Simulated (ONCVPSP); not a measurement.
**Dy: ONCV pseudisation with LDA (Perdew-Wang 92), scalar-relativistic reference atom.**

dysprosium, optimised norm-conserving Vanderbilt (ONCV), made with ONCVPSP 4.0.1 (LDA (Perdew-Wang 92), scalar-relativistic). Core [Kr] 4d10, reference 4f10 5s2 5p6 6s2. Waves: 5s+6s: rc 2.20 bohr, ncon 4, nbas 8, qcut 5 1/bohr, 2 projectors; 5p: rc 2.25 bohr, ncon 4, nbas 9, qcut 7.7 1/bohr, 2 projectors, debl 3.6 Ha; d scattering state at 0.03 Ha: rc 2.30 bohr, ncon 3, nbas 6, qcut 4.4 1/bohr, 2 projectors, debl 1.7 Ha; 4f: rc 1.30 bohr, ncon 3, nbas 7, qcut 13.5 1/bohr, 2 projectors, debl 2 Ha. Local part: polynomial inside 1.25 bohr (lpopt 5, dvloc0 -1 Ha). Core correction: Teter function, fcfact 5.75, rcfact 1.7.

All-electron outer shells of the reference configuration (LDA (PZ), scalar-relativistic, ld1.x):

```json
{"shell": "5s", "level (eV)": "-49.06", "outermost node (bohr)": "0.63", "outermost maximum (bohr)": "1.16"}
{"shell": "5p", "level (eV)": "-25.47", "outermost node (bohr)": "0.67", "outermost maximum (bohr)": "1.33"}
{"shell": "6s", "level (eV)": "-3.90", "outermost node (bohr)": "1.57", "outermost maximum (bohr)": "3.40"}
{"shell": "4f", "level (eV)": "-3.32", "outermost node (bohr)": "–", "outermost maximum (bohr)": "0.54"}
```

**Question.** Does this generation succeed?

**Answer.** No. ONCVPSP 4.0.1 stopped with "sratom123: lschfb convergence ERROR n,l,iter= 4 3 4": the all-electron bound-state solver failed for one shell.

The ONCVPSP run behind this lasted 0.04 s of wall time on one thread (processor not recorded).
